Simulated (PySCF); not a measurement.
**AcH₃: one-bond stretch**

Computed with PySCF, PBE0, basis Ac Stuttgart RSC 1997 with ECP60, H def2-TZVP (scalar-relativistic core potentials, no spin–orbit coupling, density fitting).

Rigid scan from the singlet minimum (Ac–H 2.178 Å (×3); H–Ac–H 106.3° (×3)). Coordinate: the bond from Ac to the last atom (H) scaled, the rest fixed. Energies in kJ/mol from the minimum.

Question: Predict the curve at 0.92, 0.96, 1.00, 1.05, 1.12, 1.20, 1.35, 1.55, 1.80, 2.20.

Answer: 
```
scale of one bond  E (kJ/mol)  dipole size (D)
             0.92        11.9             5.70
             0.96         2.7             5.78
             1.00         0.0             5.88
             1.05         3.4             6.02
             1.12        17.1             6.24
             1.20        40.5             6.53
             1.35        93.4             7.13
             1.55       164.3                –
             1.80       238.9                –
             2.20       320.9                –
```

At long bonds a restricted determinant can lie too high, and another spin state can fall below this curve.

No spin–orbit coupling is included, which matters more the heavier the element.

The scan took 20 s on 2 threads of a shared Arm Neoverse V1 host; the process peaked at 1.6 GiB. Launch command: `OMP_NUM_THREADS=2 python axn.py task.json out`.
